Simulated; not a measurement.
Two members of one family (Series (H2GaX)2), computed with an electronic-structure code in the gas phase. Binding counts from free atoms in the multiplicity of their measured ground term, without zero-point energy. A dash marks a value that wasn't run or was left out as unsound. The structures are stationary points that may keep the symmetry of their start.

First: (H2Ga-mu-Cl)2 (singlet, charge 0, PBE-D4/def2-SVP geometry).

```xyz
8

Ga   -0.8612   -0.6771    1.2921
H    -2.4107   -0.5589    1.1192
H     0.0706   -1.2807    2.3935
Cl   -0.0244   -1.4937   -0.7988
Ga    0.8615    0.6768   -1.2921
H    -0.0703    1.2811   -2.3941
H     2.4106    0.5585   -1.1178
Cl    0.0238    1.4940    0.7979
```

| level | HOMO (eV) | LUMO (eV) | gap (eV) | vertical IE (eV) | vertical triplet (eV) | binding per atom (eV) |
| --- | --- | --- | --- | --- | --- | --- |
| PBE-D4/def2-SVP | -7.09 | -1.70 | 5.38 | – | – | 2.56 |
| r2SCAN-D4/def2-TZVP | -7.52 | -1.44 | 6.08 | 9.99 | 5.65 | 2.60 |
| r2SCAN-D4/def2-TZVPD | -7.51 | -1.49 | 6.03 | – | – | 2.60 |
| B97M-V/def2-TZVP | -7.63 | -1.62 | 6.01 | – | – | 2.62 |
| PBE0-D4/def2-TZVP | -8.46 | -0.99 | 7.46 | 10.29 | 6.03 | 2.54 |

Second: (H2Ga-mu-OH)2 (singlet, charge 0, PBE-D4/def2-SVP geometry).

```xyz
10

Ga    0.795    1.095    0.735
H     0.671    1.107    2.306
H     1.635    2.070   -0.176
O     0.962   -0.754    0.081
Ga   -0.794   -1.094   -0.735
H    -0.669   -1.105   -2.307
H    -1.636   -2.070    0.172
O    -0.962    0.754   -0.082
H     1.723   -1.350    0.149
H    -1.725    1.348   -0.143
```

Problem. Estimate how these quantities change from the first to the second (second minus first).

Solution. 
```json
{"level": "PBE-D4/def2-SVP", "Δ HOMO (eV)": "0.88", "Δ LUMO (eV)": "0.51", "Δ gap (eV)": "-0.37", "Δ vertical IE (eV)": "–", "Δ vertical triplet (eV)": "–", "Δ binding per atom (eV)": "0.51"}
{"level": "r2SCAN-D4/def2-TZVP", "Δ HOMO (eV)": "0.84", "Δ LUMO (eV)": "0.47", "Δ gap (eV)": "-0.37", "Δ vertical IE (eV)": "-0.75", "Δ vertical triplet (eV)": "-0.39", "Δ binding per atom (eV)": "0.48"}
{"level": "r2SCAN-D4/def2-TZVPD", "Δ HOMO (eV)": "0.82", "Δ LUMO (eV)": "0.40", "Δ gap (eV)": "-0.41", "Δ vertical IE (eV)": "–", "Δ vertical triplet (eV)": "–", "Δ binding per atom (eV)": "0.48"}
{"level": "B97M-V/def2-TZVP", "Δ HOMO (eV)": "0.82", "Δ LUMO (eV)": "0.33", "Δ gap (eV)": "-0.49", "Δ vertical IE (eV)": "–", "Δ vertical triplet (eV)": "–", "Δ binding per atom (eV)": "0.46"}
{"level": "PBE0-D4/def2-TZVP", "Δ HOMO (eV)": "0.79", "Δ LUMO (eV)": "0.40", "Δ gap (eV)": "-0.38", "Δ vertical IE (eV)": "-0.72", "Δ vertical triplet (eV)": "-0.36", "Δ binding per atom (eV)": "0.46"}
```

Wall-clock times with 8 to 10 atoms in the input: PBE-D4/def2-SVP single point (2 runs), 1.8 to 1.9 s each; PBE-D4/def2-SVP relaxation (2 runs), 4.6 to 6 s each; PBE0-D4/def2-TZVP single point (6 runs), 5.5 to 30 s each; B97M-V/def2-TZVP single point (2 runs), 14 s each; r2SCAN-D4/def2-TZVP single point (6 runs), 7 to 20 s each; r2SCAN-D4/def2-TZVPD single point (4 runs), 12 to 55 s each. They ran on 2 to 4 threads of Arm Neoverse N1 or Arm Neoverse V2. Launch command of the longest: `dft run in.yaml --threads 2 --pin off --events-out ev --progress --plain --max-ram 4352MiB`. Each time covers all that its run computed. The hosts were shared with other jobs. The program was a development build.
